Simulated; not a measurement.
`F[Si](F)(F)[SiH](Cl)Cl` + H₂ → `F[SiH](F)[SiH](Cl)Cl` + H–F at 500 K and 1 bar (hydrogenolysis of the Si–F bond).

Isolated molecules relaxed with PBE0-D4/def2-TZVP; ΔE leaves out vibrations. CCSD(T)/CBS adds triple-zeta CCSD(T) − MP2 to the extrapolated MP2 energy (def2 sets, frozen cores). This one scheme is used for every species. One conformer a species, not always the lowest.

| species | CCSD(T)/CBS energy (Eh) | H − E (kJ/mol) | S (J/(mol·K)) |
| --- | --- | --- | --- |
| `F[Si](F)(F)[SiH](Cl)Cl` | -1798.00739 | 114.5 | 489.6 |
| H₂ | -1.17544 | 41.0 | 145.5 |
| `F[SiH](F)[SiH](Cl)Cl` | -1698.73569 | 124.1 | 467.8 |
| H–F | -100.39570 | 39.4 | 188.7 |

H − E and S are ideal-gas, rigid-rotor, harmonic terms from PBE0-D4/def2-TZVP, for one conformer and one mirror image of each species. The MP2-based limit puts H₂ 0.8 mEh under its directly extrapolated value; such offsets cancel only in part. 1 Eh = 2625.50 kJ/mol, R = 8.31446 J/(mol·K).

Problem. By hand: ΔE, ΔH, ΔS and ΔG.

Solution. ΔE = (-1698.73569) + (-100.39570) − (-1798.00739) − (-1.17544) = 0.05144 Eh = 135.1 kJ/mol. Δ(H − E) = 124.1 + 39.4 − 114.5 − 41.0 = 8.0, so ΔH = 143.1 kJ/mol. ΔS = 467.8 + 188.7 − 489.6 − 145.5 = 21.4 J/(mol·K). ΔG = 143.1 − 500 × (21.4)/1000 = 132.4 kJ/mol.

Problem. By hand: the equilibrium constant, and the temperature at which ΔG would vanish if ΔH and ΔS stayed fixed.

Solution. log₁₀ K = −ΔG/(RT ln 10) = -13.8. ΔG = 0 at ΔH/ΔS = 6687 K, far beyond where these terms or the molecules hold.

ΔH outweighs TΔS. A doubt of 5 kJ/mol in ΔE shifts log₁₀ K by 0.5 here. Other conformers and mirror images would add mixing entropy, several J/(mol·K) or more a flexible species. Modes under 60 cm⁻¹, often nearly free rotors, make the harmonic entropy too high. These are equilibria of isolated gas molecules and say nothing of rates. Largest T1 diagnostic: 0.011 (customary marks: 0.02 for closed shells, 0.045 for open ones).

Wall-clock times of runs on species here (2 to 8 atoms): PBE0-D4/def2-TZVP relaxation (4 runs), 0.15 to 23 s each on 2 to 4 threads, plus one NVIDIA H100 GPU for one of the runs; PBE0-D4/def2-TZVP vibrational analysis (4 runs), 0.15 s to 1.7 min each on 2 to 4 threads, plus one NVIDIA H100 GPU for one of the runs. They ran on AMD EPYC 7R13 or Intel Xeon Platinum 8488C (where recorded). Some hosts and some GPUs were shared with other jobs. The program was a development build.
